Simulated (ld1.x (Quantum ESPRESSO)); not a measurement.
## Pseudopotential generation for astatine: ultrasoft, PBE, scalar-relativistic.

ld1.x (Quantum ESPRESSO) 7.5 input, shortened:

```
&input
   title='At', zed=85., rel=1, dft='PBE', iswitch=3,
   config='[Xe] 4f14 5d10 6s1.5 6p5.5 6d-2'
 /
 &inputp
   pseudotype=3, tm=.true., lloc=-2, rcloc=1.60,
   nlcc=.true.
 /
6
6S  1  0   1.50   0.00  1.55  1.75  0.0
6S  1  0   0.00   0.05  1.55  1.75  0.0
6P  2  1   5.50   0.00  2.15  2.45  0.0
6P  2  1   0.00   4.80  2.15  2.45  0.0
6D  3  2  -2.00  -0.15  2.00  3.82  0.0
6D  3  2  -2.00   0.60  2.00  3.82  0.0
 &test
   configts(1)='6s1.5 6p5.5'
 /
```

Poles of the logarithmic derivatives, all-electron (AE) and pseudo (PS). Narrow ghost or core levels that the grid stepped over were put in at their known energies. s: poles at -1.4, 1.5 (AE) and -1.4, 1.5 (PS) Ry. p: poles at -0.4, 2.4 (AE) and -0.4, 2.4, 4.0 (PS) Ry. d: poles at -3.0, 0.9, 4.0 (AE) and 0.9, 2.9 (PS) Ry. Test radius 4.16 bohr.

* Largest excitation error: -137 meV (all-electron minus pseudo) for 6s2 6p2, out of 7 test configurations
* Lowest eigenvalue of the overlap operator: 0.33 (s channel)

A Bessel basis up to 400 Ry misses an occupied level by 0.38 Ry, so cutoffs and ghosts were not judged.

The calculation behind this took 1.9 s (wall time) on one thread (processor not recorded).
